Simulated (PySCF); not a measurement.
CH5ClGe.
Cartesian coordinates in Å at the GFN2-xTB level; atoms count from 1:
```
atom  x, y, z in Å
C1     1.0654    0.1559    0.0214
Ge2   -0.8572   -0.2643   -0.0884
Cl3   -1.9435    1.3482    0.7084
H4     1.3531    0.3279    1.0561
H5     1.6703   -0.6547   -0.3740
H6     1.2849    1.0585   -0.5446
H7    -1.2328   -1.4950    0.7058
H8    -1.3312   -0.4671   -1.5093
```

The closed-shell SCF was solved with PySCF and density fitting under several settings on one GFN2-xTB geometry (grid level 2 and gas phase unless stated).

```
                                   settings  basis functions  SCF cycles      E (Eh)  HOMO (eV)  LUMO (eV)  dipole (D)
                              PBE0/pcSseg-1              107          10  -2577.6488      -8.61       0.45        2.23
                             PBE0/def2-SVPD              125          10  -2577.4678      -8.61       0.05        2.17
 BP86/6-31G*, grid level 1, start guess sap               74          12  -2578.3561      -7.15      -0.51        2.31
LC-wPBE/def2-SVP, energy threshold 1e-07 Eh               89           7  -2577.5035     -11.17       3.00        2.14
```

Estimate the rows for these settings: (1) wB97X/def2-TZVP, IEF-PCM tetrahydrofuran, level shift 0.1 Eh; (2) CAM-B3LYP/def2-SVPD, level shift 0.1 Eh, energy threshold 1e-11 Eh.

| settings | basis functions | SCF cycles | E (Eh) | HOMO (eV) | LUMO (eV) | dipole (D) |
| --- | --- | --- | --- | --- | --- | --- |
| wB97X/def2-TZVP, IEF-PCM tetrahydrofuran, level shift 0.1 Eh | 146 | 10 | -2578.4261 | -10.88 | 2.61 | 2.63 |
| CAM-B3LYP/def2-SVPD, level shift 0.1 Eh, energy threshold 1e-11 Eh | 125 | 17 | -2578.0366 | -9.94 | 0.83 | 2.19 |

Over all rows, what range does the HOMO–LUMO gap span?

From 6.64 eV (BP86/6-31G*, grid level 1, start guess sap) to 14.17 eV (LC-wPBE/def2-SVP, energy threshold 1e-07 Eh). The functional of the narrowest has no exact exchange, that of the widest range-separated exact exchange.

Compare two rows with the functional PBE0: PBE0/pcSseg-1 and PBE0/def2-SVPD. Which energy is lower, and by how much?

PBE0/pcSseg-1 (107 functions) lies 0.1810 Eh or 114 kcal/mol below PBE0/def2-SVPD (125 functions). The smaller set gives the lower energy; the two sets aren't nested, so the variational bound doesn't order them by size.

Cycle counts include a coarse-grid stage where the run had one. All basis functions are spherical, in the Pople sets too. Geometry: GFN2-xTB; no vibrations or thermal averaging.

Timing: 6 timed runs behind this (inputs of 8 atoms) took 6.5 to 24 s of wall time each (median 8.7 s), on one thread of Arm Neoverse V1. Of these: PBE0/pcSseg-1 NMR shielding, 6.5 s; BP86/6-31G* indirect spin-spin coupling, 6.9 s; TDDFT PBE0/def2-SVPD, 7 s; LC-wPBE/def2-SVP indirect spin-spin coupling, 10 s; wB97X/def2-TZVP indirect spin-spin coupling, 24 s. The times give a sense of scale, and aren't a controlled comparison. The hosts were shared with other jobs.
